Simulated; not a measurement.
One composition, many first guesses: C3H6Cl, drawn as C[C](C)Cl. Multiplicity 2 throughout.

Start A:

```xyz
10

C     -1.0238     0.7410    -0.3868
C      0.1608     0.2968     0.3874
C      0.8079    -1.0262     0.2053
Cl     1.1225     1.5284     1.0988
H     -1.3479     1.7522    -0.1004
H     -0.7874     0.7539    -1.4481
H     -1.8680     0.0710    -0.2166
H      1.8508    -0.9105    -0.0977
H      0.3146    -1.6185    -0.5761
H      0.7707    -1.5882     1.1341
```
Charge 0, spin multiplicity 2.

Level of theory: PBE-D3(BJ)/def2-TZVP, unrestricted.

|  | start | first stationary point | final structure | point group; torsions C1-C2-C3-H8, H5-C1-C2-C3 (°) | ΔE (kcal/mol) |
|---|---|---|---|---|---|
| A | torsions set: C1-C2-C3-H8 = 120 deg, H5-C1-C2-C3 = 180 deg | minimum | same bonds | Cs; 80, 160 | 0.0 |
| B | torsions set: C1-C2-C3-H8 = -60 deg, H5-C1-C2-C3 = -60 deg | minimum | same bonds | Cs; -40, -80 | 0.0 |
| C | flat 2D drawing taken as the geometry | not proven a minimum | complex of C3H4Cl + H2 (closest contact H···H 2.8 Å) | C2v | 31.3 |
| D | reference geometry (rough xTB geometry) | minimum | same bonds | Cs; -160, -80 | 0.0 |
| E | torsions set: C1-C2-C3-H8 = -60 deg, H5-C1-C2-C3 = 90 deg | minimum | same bonds | Cs; -40, 40 | 0.0 |

ΔE is the electronic energy of the final structure above the lowest one found. Bonds are judged by distance (1.2 times the sum of covalent radii, 1.32 for bridging hydrogen, 1.5 where pieces are held stiffly; atoms across a flat four-ring of two O, N, S or halogen bridges, and doubly bridged s-block atoms, are not joined). A few starts can't show that the lowest structure is among them.
C: The run left the plane of its flat start without a push: numerical noise or an electronic solution of lower symmetry broke it.
C: Which piece holds the spin is not read from the run.
C: Distances between the pieces and their soft modes are only loosely converged.
